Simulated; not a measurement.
A nudged elastic band was laid between two geometries of BClF2 + H2 (6 atoms, charge 0, multiplicity 1).

Method: RKS PBE0-D4/def2-SVP.

```yaml
movable_images: 5
climbing_image: yes
spring: 5.0 eV/Å²
optimiser: quadratic models (default)
start_path: through a guess of the saddle point
force_threshold: 0.05 eV/Å
iteration_limit: 60
end_points: relaxed
```

Initial state:

```xyz
6
Properties=species:S:1:pos:R:3
B -0.014 0.479 0.149
Cl -0.028 0.942 1.831
F 1.120 0.338 -0.491
F -1.138 0.287 -0.495
H 0.126 -2.484 0.509
H 0.051 -2.234 1.224
```

Final state:

```xyz
6
Properties=species:S:1:pos:R:3
B 0.002 -0.317 -0.554
Cl -0.050 -0.133 2.493
F 1.140 0.330 -0.672
F -1.114 0.358 -0.717
H -0.016 -1.509 -0.393
H 0.156 -1.401 2.569
```

(1) What changes between the two ends?

(2) Give the energies along the band, and the barrier.

(3) What is the geometry of the highest image?

(4) What are the harmonic wavenumbers there?

Answers

(1) Bonds broken: B1–Cl2, H5–H6. Bonds formed: B1–H5, Cl2–H6. BClF2 + H2 becomes BF2H + ClH.

(2) It converged. The highest image is number 3 of 0 to 6, 1.50 eV above the first end and 0.92 eV above the last; the last end lies 0.58 eV above the first. A vibrational analysis at the climbing image gives one clearly imaginary mode, 935i cm⁻¹: a first-order saddle point. The orbitals stay closed-shell, which can raise the energy where a bond breaks towards radicals; this wasn't checked here.

| image | path coordinate (Å) | energy (eV) | B1–Cl2 (Å) | H5–H6 (Å) | B1–H5 (Å) |
| --- | --- | --- | --- | --- | --- |
| 0 | 0.00 | 0.00 | 1.74 | 0.76 | 2.99 |
| 1 | 0.66 | 0.05 | 1.75 | 0.76 | 2.41 |
| 2 | 1.32 | 0.46 | 1.80 | 0.78 | 1.81 |
| 3 | 1.98 | 1.50 | 2.10 | 1.07 | 1.32 |
| 4 | 2.59 | 0.83 | 2.63 | 1.63 | 1.21 |
| 5 | 3.21 | 0.62 | 2.95 | 2.26 | 1.21 |
| 6 | 3.82 | 0.58 | 3.05 | 2.97 | 1.20 |

(3) 
```xyz
6
Properties=species:S:1:pos:R:3
B 0.017 -0.290 0.043
Cl 0.000 0.143 2.097
F 1.161 0.136 -0.467
F -1.145 0.076 -0.472
H 0.050 -1.593 0.277
H 0.036 -1.143 1.249
```

(4) 935i, 247, 298, 517, 731, 845, 1093, 1099, 1409, 1464, 1681, 2178 cm⁻¹.

The run took 94 s on 1 thread of Intel(R) Xeon(R) 6975P-C (Granite Rapids), with other jobs on the host, peak memory 0.15 GiB.
